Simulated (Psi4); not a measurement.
Here is a job for Psi4.
```
memory 2 GB

molecule {
0 2
C     0.02096193   -0.29118014   -1.19660672
C     0.00440730    0.00402097    0.01711055
H     0.10767277   -0.53985429   -2.20994473
O    -0.03248602    0.28285117    1.16086522
}

set {
  basis 3-21g
  reference uhf
}

energy('lccd')
print_variables()
```

Question: Predict the total energy from LCCD/3-21G (Psi4).

Answer: -150.5265 Eh

Question: What number of basis functions does LCCD/3-21G give?

Answer: 29

Question: Estimate the MP2 correlation energy that LCCD/3-21G returns for this input.

Answer: -0.2709 Eh

Question: What is the computed nuclear repulsion energy (LCCD/3-21G)?

Answer: 52.9167 Eh

Question: What SCF-reference <S^2> does LCCD/3-21G give?

Answer: 0.869

These values belong to the state on which the SCF converged, which isn't shown to be the lowest.
